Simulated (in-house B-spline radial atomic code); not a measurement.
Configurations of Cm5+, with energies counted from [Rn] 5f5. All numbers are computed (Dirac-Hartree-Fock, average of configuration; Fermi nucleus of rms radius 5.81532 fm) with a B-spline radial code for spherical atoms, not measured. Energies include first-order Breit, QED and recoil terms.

Occupations are held fixed; configurations that lie above the ionisation limit could autoionise.

```tsv
configuration	E - E(ref) (eV)	highest orbital	its <r> (bohr)
[Rn] 5f4 6d1	16.228	6d5/2	2.058
[Rn] 5f4 7s1	21.689	7s1/2	2.704
[Rn] 5f4 9s1	51.281	9s1/2	7.079
[Rn] 5f4 7g1	58.473	7g7/2	10.11
[Xe] 4f14 5d9 5f5 6s2 6p6 7s1	145.6	7s1/2	2.697
[Xe] 4f14 5d9 5f5 6s2 6p6 10s1	180.45	10s1/2	9.979
[Xe] 4f14 5d9 5f5 6s2 6p6 9g1	186.57	9g7/2	17.9
```

(1) Order these further configurations by energy, lowest first.
A. [Xe] 4f14 5d9 5f5 6s2 6p6 6g1
B. [Xe] 4f14 5d10 5f5 6s2 6p5 6g1
C. [Xe] 4f14 5d10 5f5 6s2 6p5 6d1
D. [Xe] 4f14 5d9 5f5 6s2 6p6 8g1
E. [Xe] 4f14 5d10 5f5 6s2 6p5 8g1

(2) How far above the reference does [Xe] 4f14 5d10 5f5 6s2 6p5 10d1 lie?

(3) How far above the reference does [Xe] 4f14 5d10 5f5 6s2 6p5 9d1 lie?

(4) How far above the reference does [Rn] 5f4 8g1 lie?

Results:

(1) C (33.097 eV), B (70.707 eV), E (76.79 eV), A (178.82 eV), D (184.92 eV).

(2) 75.427 eV; its least bound orbital is 10d5/2 with <r> = 12.93 bohr.

(3) 72.223 eV; its least bound orbital is 9d5/2 with <r> = 9.509 bohr.

(4) 60.882 eV; its least bound orbital is 8g7/2 with <r> = 13.77 bohr.

Timing: 16 timed runs behind this needed 1.5 to 2.3 s of wall time each (median 1.9 s), on one thread (processor not recorded).
